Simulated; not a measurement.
Values are calculated unless marked as measured or tabulated.
Species: the vanadium ion V+. Configuration: [Ne] 3s2 3p5 3d4 4f1 (not the ground configuration).

Level of theory: non-relativistic Kohn-Sham, PBEsol, spin-unpolarised, spherical densities, point nucleus (a radial shooting solver on a logarithmic mesh with Libxc functionals).

Energy parts (eV):
| part | energy |
|---|---|
| total | -25591.532 |
| kinetic | 25566.934 |
| electron-nucleus | -60400.166 |
| Hartree | 10421.233 |
| exchange-correlation | -1179.532 |

Orbitals (lengths in bohr, moments of r in powers of bohr; r(90%) holds 90 % of the orbital's charge):
orbital  occ.  eigenvalue (eV)   <1/r>  r(90%)
1s          2        -5337.619   22.51   0.120
2s          2        -609.7007   4.735   0.483
2p          6        -517.2177   4.679   0.451
3s          2         -83.3380   1.473    1.43
3p          5         -58.1387   1.353    1.56
3d          4         -19.0297   1.027    2.18
4f          1          -2.4670  0.1271    12.6

The highest occupied level is 4f at -2.467 eV. The electron density at the nucleus is 8165 e/bohr^3. The density falls to 0.001 e/bohr^3 at r = 3.24 bohr. Summed over all electrons, <r^2> = 103.6 bohr^2, which gives a Langevin (diamagnetic) susceptibility term of -82 x 10^-6 cm^3/mol. Virial ratio -V/T = 2.00096.

Timing: the run behind this took 0.07 s (wall time) on one thread (processor not recorded).
